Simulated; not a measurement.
Someone proposes this structure and relaxes it. [TiI3]+, multiplicity 1.

```xyz
4

Ti    -0.3582     0.3640     0.7333
I     -1.7520    -1.5917    -0.4088
I      0.1050     1.9756    -1.3335
I      2.0052    -0.7479     1.0089
```
Charge +1, spin multiplicity 1.

Q: What does the optimisation end at, by PBE0/def2-TZVP with def2 ECPs, unrestricted?

A: After 5 energy evaluations the energy has fallen by 17.2 kcal/mol and the intended bonds are there, in a shape that is pyramidal, angles summing to 336°. The end point (C3v): minimum.

Final geometry:
```xyz
4

Ti    -0.2132     0.2226     0.4326
I     -1.7845    -1.5250    -0.3122
I      0.0364     2.0185    -1.2378
I      1.9612    -0.7161     1.1173
```

No other multiplicity that converged ends lower. At the end point <S²> = 0.00. Spin–orbit coupling is left out, which matters for heavy atoms. Bonds are judged by distance (1.2 times the sum of covalent radii, 1.32 for bridging hydrogen, 1.5 where pieces are held stiffly; atoms across a flat four-ring of two O, N, S or halogen bridges, and doubly bridged s-block atoms, are not joined).
